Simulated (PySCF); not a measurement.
An unknown is described by computed data only.

Elements present: C, H, N, O and Si. Monoisotopic mass: 178.0414 u.

| Property | Result |
| --- | --- |
| 13C NMR | chemical shifts (computed TMS as zero) by class: 40.8 (2 C), 0.6 (1 C) ppm [GIAO HF/pcSseg-1] |
| XPS | Si2p3/2 106.6, Si2p3/2 107.0, Si2p3/2 107.0, C1s 289.5, C1s 291.4 (×2), N1s 404.1 (×2), O1s 537.4, Si1s 1846.6, Si1s 1846.9, Si1s 1847.0 eV [ΔSCF SCAN, pcX-2 on the ionised atom, pcseg-1 elsewhere, spin-free X2C, 2p3/2 from a spin–orbit splitting computed afterwards within the 2p shell] |
| Polarisability | 126.8 au [CAM-B3LYP/def2-SVPD] |
| UV, strongest line | among the 10 lowest singlet transitions: S8 at 7.31 eV (170 nm, f = 0.027) [TDDFT CAM-B3LYP/def2-SVPD] |
| Rotational structure | rotational constants A, B, C: 1.459, 0.742, 0.548 GHz [PBE0-D3(BJ)/def2-SVP] |
| Dipole | 2.49 D [CAM-B3LYP/def2-SVPD] |

Gas-phase values; electronic properties from PySCF, density fitting. Levels stand in brackets. The structure is a single PBE0-D3(BJ)/def2-SVP conformer in the gas phase; no vibrational or solvent corrections. NMR values are class means; diastereotopic atoms form classes of their own.

Question: Which formula fits the mass and the elements?

Answer: C3H14N2OSi3 (calculated 178.0414). No other formula that holds each of these elements comes within 0.0003 u with a fitting electron parity and a possible valence count.

Question: Give a SMILES that accounts for the data.

Answer: Numbering: `[SiH3:1][O:2][SiH2:3][CH2:4][SiH:5]1[NH:6][CH2:7][CH2:8][NH:9]1`. Its formula, C3H14N2OSi3, gives 1 degree of unsaturation: 1 ring and 0 π bonds in the structure found. 3 carbons fall into 2 classes; from least to most shielded: ring sp3 carbon bound to nitrogen [C7/C8] (40.8 ppm, 2 C, up to 2.4 ppm apart in this geometry), chain sp3 carbon bound to silicon [C4] (0.6 ppm). The core levels belong to: Si2p3/2 106.6 eV, SiH silicon [Si5]; Si2p3/2 107.0 eV, oxygen-bound silicon [Si3]; Si2p3/2 107.0 eV, oxygen-bound silicon [Si1]; C1s 289.5 eV, sp3 carbon bound to silicon [C4]; C1s 291.4 eV, sp3 carbon bound to nitrogen [C7/C8]; N1s 404.1 eV, silicon-bound nitrogen [N6/N9]; O1s 537.4 eV, siloxane oxygen [O2]; Si1s 1846.6 eV, SiH silicon [Si5]; Si1s 1846.9 eV, oxygen-bound silicon [Si3]; Si1s 1847.0 eV, oxygen-bound silicon [Si1]. One atom of each topological class was ionised and stands for its class. The optimised geometry has point group C1 and is an asymmetric top. Structure: `[SiH3]O[SiH2]C[SiH]1NCCN1`. Computed isomers that give other values at the same levels: `C/C=C\O[SiH2]N([SiH3])[SiH2]N` (rotational constant A: 2.121 GHz; this holds for the one conformer computed). The assignments are read from this structure; whether some other isomer fits the data as well wasn't checked.

Time and hardware: 5 timed runs behind this (inputs of 23 atoms) took 33 s to 15 min of wall time each (median 7.2 min), on one thread (processor not recorded). For example: HF/pcSseg-1 NMR shielding, 33 s; TDDFT CAM-B3LYP/def2-SVPD, 7.2 min; PBE0-D3(BJ)/def2-SVP geometry optimisation (2 runs), 13 to 15 min each. This isn't a like-for-like benchmark.
